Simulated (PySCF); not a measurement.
**What settings do to a single point of Ce(SH)4**

The sound run of Ce(SH)4 (singlet) uses PySCF 2.14.0, RKS TPSS, Ce lcecp-2-SVP with ECP46, S def2-SVP, H def2-SVP; non-relativistic Hamiltonian with scalar-relativistic core potentials where named; density fitting; no spin-orbit coupling, grid (50, 194), threshold 1e-8 Eh and 55 cycles, at the relaxed geometry:

```xyz
9

Ce    0.0000    0.0000    0.0000
S     1.6549    1.3330    1.5260
H     2.7654    1.0312    0.7997
S    -1.6549   -1.3330    1.5260
H    -2.7654   -1.0312    0.7997
S     1.3330   -1.6550   -1.5258
H     1.0311   -2.7653   -0.7998
S    -1.3330    1.6550   -1.5258
H    -1.0311    2.7653   -0.7998
```

There Ce1 has a Mulliken charge of 0.91 e and the dipole about the centre of mass is 0.00 D. Each run below changes one thing and starts from free metal ions and neutral atoms unless it says otherwise; with 55 cycles, smearing, a level shift and second-order steps follow where DIIS fails, and their cycles count. Energy shifts count from the sound run. On f atoms grids over 110 angular points are at least (60, 302).

```csv
change,outcome,cycles,energy shift (eV),largest force component (eV/Å),charge on Ce1 (e),dipole about the centre of mass (D)
threshold 1e-06,converged,8,0.0000,0.01,0.91,0.00
"start from the bare core Hamiltonian, limit 71 cycles",converged,14,0.0000,0.01,0.92,0.00
```

(1) How does the run with this change end: grid (10, 14)?

Unsound on purpose, so not properties of the compound: grid (10, 14).

Forces carry noise of the integration grid, about 0.01 to 0.03 eV/Å.

No frequency check is given that shows the relaxed geometry to be a minimum.

## Answers

(1) outcome converged, cycles 160, energy shift (eV) -17.38, largest force component (eV/Å) 4.41, charge on Ce1 (e) 0.44, dipole about the centre of mass (D) 0.00.

Cost: 5 timed runs behind this (inputs of 9 atoms) took 9.4 s to 3.1 min of wall time each (median 49 s), on 2 threads of Arm Neoverse V1. The hosts were shared with other jobs, which can slow a run.
